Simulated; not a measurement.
All-electron atom: Al I in [Ne] 3s2 3p1.

Method: non-relativistic Kohn-Sham, PBE, spin-unpolarised, spherical densities, point nucleus; computed with a radial shooting solver on a logarithmic mesh with Libxc functionals.

Energy parts (eV):
| part | energy |
|---|---|
| total | -6591.277 |
| kinetic | 6580.547 |
| electron-nucleus | -15740.832 |
| Hartree | 3069.404 |
| exchange-correlation | -500.396 |

Orbitals (lengths in bohr, moments of r in powers of bohr; r(max) is where P^2 peaks):
orbital  occ.  eigenvalue (eV)   r(max)      <r^4>   <1/r>
1s          2        -1507.681  0.07869  0.0009907   12.58
2s          2        -107.7167   0.4981     0.4203   2.329
2p          6         -69.6830   0.4291     0.4940   2.207
3s          2          -7.7303    2.091      100.2  0.5277
3p          1          -2.7199    2.638      405.7  0.3891

The highest occupied level is 3p at -2.720 eV. For comparison, the ionisation energy in NIST's Atomic Spectra Database is 5.986 eV (measured). In exact Kohn-Sham theory the highest level is minus the ionisation energy, but local and semilocal functionals leave it too shallow, through self-interaction and a potential that decays too fast; potentials with the right tail come closer. The electron density at the nucleus is 1406 e/bohr^3.

Beside tabulated values, note that spin-unpolarised runs miss the spin-polarisation part of the exchange energy of open shells.

Time and hardware: the calculation behind this took 0.1 s (wall time) on one thread (processor not recorded).
